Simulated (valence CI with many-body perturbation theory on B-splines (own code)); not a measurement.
**Sensitivity of CI+MBPT for Cn8+**

Calculated by relativistic CI+MBPT: four valence electrons over a frozen Dirac-Fock core [Rn] 5f14, radial functions for each j: 6 s, 6 p, 5 d, 5 f, 1 g, with the one-electron correlation potential Σ1, the two-electron term Σ2, the three-electron term Σ3, Breit, model QED; selected CI, second order for the rest, scaled by the run's own slope (own B-spline code, finite nucleus).

No measured spectrum was set against this ion. As an estimate, terms of the open shell hold to 2 to 4 % of their energy, and close levels can change places; different configurations can be misplaced against each other by 1,000 to 8,000 cm⁻¹. Only levels of the ground parity were solved; by the run's estimate the other parity begins above the list, which can be wrong where configurations are misplaced. The start configuration was taken from a lighter ion of the sequence.

The reference run has the lowest level (6d3/2^4) J=0 and an ionisation energy of 120.300 eV. Its largest variational space holds 10000 state functions.

Levels are named by their leading jj configuration (3d3/2^4 stands for four electrons in 3d with j = 3/2), which in mixed levels can hold well under half, so a name can repeat and another be missing. Letters in brackets count levels of one name in rising energy.

Changed runs:
A. correlating orbitals by l 3 3 3 3 1 → 2 1 4 3 2
B. Breit term on → off; hole-hole ladder in Σ2 on → off
C. three-electron term on → off; cutoff of virtual states (hartree) 25088 → 480
D. logarithmic knot step 0.27 → 0.8 (bad on purpose)

Excitation energies of the reference run in cm⁻¹, and shifts in cm⁻¹:

| Level | Reference | A | B | C | D |
| --- | --- | --- | --- | --- | --- |
| (6d3/2^3 6d5/2) J=1 | 28148 | +44 | +65 | -85 | +826 |
| (6d3/2^3 6d5/2) J=2 | 40139 | +26 | +258 | -45 | +1047 |
| (6d3/2^3 6d5/2) J=4 | 41454 | +6.6 | +98 | +33 | +819 |
| (6d3/2^3 6d5/2) J=3 | 44471 | +11 | +245 | +17 | +962 |
| (6d3/2^2 6d5/2^2) J=0 | 66027 | +59 | +859 | -11 | +1861 |
| (6d3/2^2 6d5/2^2) J=2 [a] | 67663 | +26 | +586 | -107 | +2163 |
| (6d3/2^2 6d5/2^2) J=4 [a] | 69247 | +50 | +275 | -60 | +1721 |
| (6d3/2^2 6d5/2^2) J=3 [a] | 70512 | +42 | +430 | -6.0 | +1767 |
| (6d3/2^2 6d5/2^2) J=5 | 75746 | +27 | +172 | +19 | +1726 |
| (6d3/2^2 6d5/2^2) J=1 | 76307 | +28 | +905 | -104 | +2775 |
| (6d3/2^2 6d5/2^2) J=6 | 79556 | +15 | +80 | +7.1 | +1699 |
| (6d3/2^2 6d5/2^2) J=2 [b] | 82162 | +5.8 | +941 | -47 | +2887 |
| Ionisation energy (eV) | 120.300 | +0.013 | -0.048 | +0.00055 | +1.218 |

Cost: 5 timed runs behind this took 67 s to 1.8 min of wall time each (median 1.8 min), on one thread of Intel Xeon Platinum 8259CL (Skylake/Cascade Lake). The hosts were shared, so the times are rough.
